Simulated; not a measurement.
def2 core potentials replace the inner electrons of Sn.

Species: C$_{8}$H$_{23}$N$_{3}$Sn, SMILES `C[CH2][Sn]([N](C)C)([N](C)C)[N](C)C` with one electron removed (charge 1, multiplicity 2).

**Question.** Give a relaxed geometry from PBE0-D3(BJ)/def2-SVP.

**Answer.** Several could match; the one computed here: the end point of this relaxation, one of several conformers (outside a Z-matrix the atoms follow the SMILES, hydrogens last).
Z-matrix (Å, degrees):
```
Sn
N 1 2.0191
C 2 1.4479 1 120.26
H 3 1.1013 2 111.24 1 35.50
H 3 1.1046 4 107.02 2 -119.79
H 3 1.1069 4 107.78 5 -114.98
C 2 1.4499 3 113.83 4 -174.11
H 7 1.1011 2 111.24 3 178.47
H 7 1.1045 8 106.99 2 119.91
H 7 1.1066 8 107.87 9 115.12
N 1 2.0198 2 123.20 3 20.80
C 11 1.4472 1 120.53 2 -25.58
H 12 1.1017 11 111.20 1 -36.41
H 12 1.1046 13 106.98 11 119.73
H 12 1.1069 13 107.75 14 114.94
C 11 1.4498 12 113.86 13 173.42
H 16 1.1012 11 111.19 12 -178.49
H 16 1.1046 17 106.97 11 -119.90
H 16 1.1067 17 107.84 18 -115.08
C 1 2.1415 2 117.47 3 177.27
H 20 1.1007 1 106.24 2 21.58
H 20 1.1010 21 106.90 8 74.95
C 20 1.5224 21 112.20 22 123.01
H 23 1.1004 20 112.46 21 179.16
H 23 1.1005 24 107.82 20 124.26
H 23 1.1009 24 107.11 25 114.77
N 1 2.2364 2 93.26 3 -74.58
C 27 1.4262 1 120.55 2 -30.34
H 28 1.0992 27 109.76 1 17.03
H 28 1.1034 29 111.25 27 -123.48
H 28 1.1092 29 108.71 30 -117.09
C 27 1.4263 28 118.48 29 -167.49
H 32 1.0985 27 109.96 28 171.99
H 32 1.1044 33 110.81 27 122.75
H 32 1.1086 33 109.33 34 116.97
```
